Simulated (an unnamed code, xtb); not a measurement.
One start, two levels: C4H8Si, drawn as C1=[SiH]CCC1.

```xyz
13

C      0.9588     0.2699    -0.9022
C      0.9782    -0.1117     0.5843
C     -0.4237    -0.5888     1.0335
C     -1.4593     0.0607     0.1700
Si    -0.8032     0.6991    -1.1982
H      1.6258     1.1331    -1.1093
H      1.2374    -0.5998    -1.5343
H      1.2575     0.7854     1.1803
H      1.7381    -0.9002     0.7744
H     -0.5008    -1.6912     0.9153
H     -0.5982    -0.3283     2.0991
H     -2.5260     0.0065     0.3582
H     -1.4847     1.2652    -2.3712
```
Charge 0, spin multiplicity 1.

With GFN2-xTB as run in xtb 6.7.1 the first stationary point (minimum) lies 12.5 kcal/mol below the start; the intended bonds are there; point group C1.

Task: What does PBE0/def2-TZVP, restricted in the unnamed code give from the same start?

Result: The same connectivity: the first stationary point (minimum) lies 5.43 kcal/mol below the start; the intended bonds are there; point group C1.
Distances (Å): C1–C2 1.543, C1–Si5 1.872, C1–H6 1.091, C1–H7 1.096, C2–C3 1.543, C2–H8 1.094, C2–H9 1.094, C3–C4 1.511, C3–H10 1.100, C3–H11 1.096, C4–Si5 1.706, C4–H12 1.082, Si5–H13 1.480; angles (°): C2–C1–Si5 99.0, C2–C1–H6 112.0, C2–C1–H7 111.9, Si5–C1–H6 116.2, Si5–C1–H7 110.3, H6–C1–H7 107.3, C1–C2–C3 112.0, C1–C2–H8 107.7, C1–C2–H9 111.2, C3–C2–H8 107.7, C3–C2–H9 110.8, H8–C2–H9 107.2, C2–C3–C4 109.6, C2–C3–H10 110.1 (the first ones only). PBE0: Another start of this set ends 12.7 kcal/mol lower at this level (CC1=C[SiH2]C1; Cs). Bonds are judged by distance (1.2 times the sum of covalent radii, 1.32 for bridging hydrogen, 1.5 where pieces are held stiffly; atoms across a flat four-ring of two O, N, S or halogen bridges, and doubly bridged s-block atoms, are not joined).
